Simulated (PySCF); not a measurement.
Someone meant to run PySCF with M06/3-21G on C₅H₄N, charge -1, singlet, at a GFN2-xTB geometry (in this run its highest filled SCF level lies above zero, so its values depend strongly on the basis, on diffuse functions most of all).

PySCF was given this input:
```python
from pyscf import gto, scf, dft

mol = gto.Mole()
mol.atom = '''
N    -0.00257057    0.00016295    1.38395379
C     0.00286033   -0.00018132   -1.53995306
C     0.01440886    1.12439782    0.66353930
C    -0.01687418   -1.12424154    0.66374596
C    -0.01481043   -1.15986852   -0.71297161
C     0.01745938    1.15970060   -0.71318479
H     0.02606951    2.04296628    1.26508679
Hh    -0.03076978   -2.04266832    1.26546228
H    -0.02765064   -2.14691273   -1.19244289
H     0.03208109    2.14663188   -1.19283749
'''
mol.basis = '3-21g'
mol.charge = -1
mol.spin = 0
mol.verbose = 4
mol.build()

mf = dft.RKS(mol)
mf.xc = 'm06'
mf.kernel()
```

What the program printed (banner, timings and long lists left out):

```
Traceback (most recent call last):
  File "input.py", line 20, in <module>
  File "site-packages/pyscf/gto/mole.py", line 2558, in build
  File "site-packages/pyscf/gto/mole.py", line 394, in format_atom
  File "site-packages/pyscf/gto/mole.py", line 394, in <listcomp>
  File "site-packages/pyscf/gto/mole.py", line 373, in str2atm
  File "site-packages/pyscf/data/elements.py", line 1218, in _atom_symbol
RuntimeError: Unsupported atom symbol HH
```

**Question.** Diagnose this run.

**Answer.** The element symbol of atom 8 was typed as Hh. The program stops before any SCF cycle: `RuntimeError: Unsupported atom symbol HH`. Mend: type H.
```diff
 mol.atom = '''
-N    -0.00257057    0.00016295    1.38395379
-C     0.00286033   -0.00018132   -1.53995306
-C     0.01440886    1.12439782    0.66353930
-C    -0.01687418   -1.12424154    0.66374596
-C    -0.01481043   -1.15986852   -0.71297161
-C     0.01745938    1.15970060   -0.71318479
-H     0.02606951    2.04296628    1.26508679
-Hh    -0.03076978   -2.04266832    1.26546228
-H    -0.02765064   -2.14691273   -1.19244289
-H     0.03208109    2.14663188   -1.19283749
+    N    -0.002571    0.000163    1.383954
+    C     0.002860   -0.000181   -1.539953
+    C     0.014409    1.124398    0.663539
+    C    -0.016874   -1.124242    0.663746
+    C    -0.014810   -1.159869   -0.712972
+    C     0.017459    1.159701   -0.713185
+    H     0.026070    2.042966    1.265087
+    H    -0.030770   -2.042668    1.265462
+    H    -0.027651   -2.146913   -1.192443
+    H     0.032081    2.146632   -1.192837
 '''
```
The mended run converges to -246.13155 Eh.
